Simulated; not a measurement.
Results of a calculation; reference values are marked as such.
Charge is removed step by step from the 6d3/2 level of neutral dubnium, starting from [Rn] 5f14 6d(3/2: 3, 5/2: 0) 7s2. Level of theory: Dirac Kohn-Sham, PBEsol, spin-unpolarised, spherical densities, finite nucleus; Fermi nuclear charge, rms radius 5.96 fm (estimated from 0.836 A^(1/3) + 0.57 fm) (a radial shooting solver on a logarithmic mesh with Libxc functionals).

removed (e)	E - E(0) (eV)	eigenvalue (eV)	E minus straight line (eV)
0	0.000	-3.250	0.000
0.25	1.039	-5.082	-0.738
0.5	2.551	-7.036	-1.003
0.75	4.566	-9.098	-0.765
1	7.108	-11.257	0.000

Removing the whole electron costs 7.108 eV by Delta-SCF, against 3.250 eV from minus the eigenvalue at the starting occupation. Slater's transition state (half an electron removed) gives 7.036 eV. Integrating minus the eigenvalue over the occupation (Janak's theorem) gives 7.108 eV. The mean slope of the eigenvalue, de/dn, is 8.01 eV per electron. Ionisation energy of Db in the NIST Atomic Spectra Database: 6.8 eV (theoretical).

Beside tabulated values, note that spin-unpolarised runs miss the spin-polarisation part of the exchange energy of open shells.

Timing: 5 timed runs behind this needed 0.29 s of wall time each, on one thread (processor not recorded).
